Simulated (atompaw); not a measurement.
# zirconium: PAW (atompaw) pseudisation with LDA (PW92), scalar-relativistic reference atom.

atompaw 4.2.0.5 was run on this input:

```
Zr 40
LDA-PW scalarrelativistic loggrid 1500 logderivrange -4 5 226
5 5 4 0 0 0
5 0 1.5
5 1 0.5
4 2 2
0 0 0
c
c
c
c
v
c
c
v
v
c
v
2
3.00 2.45 2.05 2.45
y
-0.05
n
n
y
0.05
n
custom rrkj vanderbiltortho besselshape
bessel
3.00
3.00
1.95
3.00
3.00
3.00
PWSCFOUT
UPFDX 0.0125d0 UPFXMIN -7.d0 UPFZMESH 40.d0
END
```

Command:

```bash
atompaw < Zr.input > Zr.log
```

Resulting log (summary file):

```
Completed calculations for Zr (AE)

 Exchange-correlation type: LDA, Perdew-Wang correlation

 Radial integration grid is logarithmic
 r0 =   2.1400192E-04 h =   8.5600766E-03   n =      1500 rmax =   8.0000000E+01

 Scalar relativistic calculation

 AEatom converged in  60 iterations
   nz     =  40.00
   delta  =       1.878360788428E-16

 All Electron Orbital energies:
  n  l      occupancy      energy
  1  0      2.0000000E+00 -1.3082578E+03
  2  0      2.0000000E+00 -1.8135221E+02
  3  0      2.0000000E+00 -2.9713214E+01
  4  0      2.0000000E+00 -4.0536749E+00
  5  0      1.5000000E+00 -3.6577466E-01
  2  1      6.0000000E+00 -1.6185693E+02
  3  1      6.0000000E+00 -2.3363072E+01
  4  1      6.0000000E+00 -2.4354935E+00
  5  1      5.0000000E-01 -1.3693006E-01
  3  2      1.0000000E+01 -1.2904632E+01
  4  2      2.0000000E+00 -3.1475594E-01

 Total energy
   Total                    :    -7189.08228634755687

 ---
 Completed calculations for Zr (SC)

 Exchange-correlation type: LDA, Perdew-Wang correlation

 Radial integration grid is logarithmic
 r0 =   2.1400192E-04 h =   8.5600766E-03   n =      1500 rmax =   8.0000000E+01

 Scalar relativistic calculation

 SCatom converged in   2 iterations
   nz     =  40.00
   delta  =       2.381049378731E-17

 Valence Electron Orbital energies:
  n  l      occupancy      energy
   5  0      1.5000000E+00 -3.6577466E-01
   4  1      6.0000000E+00 -2.4354935E+00
   5  1      5.0000000E-01 -1.3693006E-01
   4  2      2.0000000E+00 -3.1475594E-01

 Total energy
   Total                    :    -7189.08228633787257
   Valence                  :     -268.52043552197603

 PAW parameters:
       lmax =            2
         rc =    3.0145451773161365
        irc =         1117
   rc_shape =    2.4546665699673396
    rc_vloc =    2.0507634873210256
    rc_core =    2.4546665699673396
   Vloc: truncated form - Vps(r)=A.sin(qr)/r for r<rc
   Projector type: RRKJ pseudization + Vanderbilt ortho.
   Bessel compensation charge shape zeroed at   2.4547E+00

 Number of basis functions     6
 No.   n  nodes  l      Energy         Cp coeff         Occ
  1    5    4    0   -0.3657747E+00  0.9414954E+03  0.1500000E+01
  2  999    5    0   -0.5000000E-01  0.2008510E+03  0.0000000E+00
  3    4    2    1   -0.2435493E+01 -0.6089862E+00  0.6000000E+01
  4    5    3    1   -0.1369301E+00  0.1494959E+02  0.5000000E+00
  5    4    1    2   -0.3147559E+00 -0.4458198E+02  0.2000000E+01
  6  999    2    2    0.5000000E-01 -0.3773171E-01  0.0000000E+00

 Eigenvalues of overlap operator (in the basis of projectors):
    1        5.77229351E-03
    2        3.81265485E-01
    3        5.41798668E-01
    4        6.55377021E+01
    5        1.68883100E+02
    6        1.55316659E+03

 Orbital leakage outside PAW augmentation regions
   orb  is_core?  %out_of_sphere
   1 0    T           0.00
   2 0    T           0.00
   3 0    T           0.00
   4 0    T           0.13
   5 0    F          66.22
   2 1    T          -0.00
   3 1    T           0.00
   4 1    F           0.72
   5 1    F          87.75
   3 2    T           0.00
   4 2    F          20.42

 Summary of PAW energies
   Total valence energy     :   -268.51874214097813
   Smooth energy            :     29.25311357568977
   One center               :   -297.77185571666791
   Smooth kinetic           :     21.50373677929960
   Vloc energy              :      7.09062285863180
   Smooth exch-corr         :     -8.01021968224839
   One-center xc            :   -211.76161263665119
```

The run took about 8.7 s on one core of a shared server CPU.
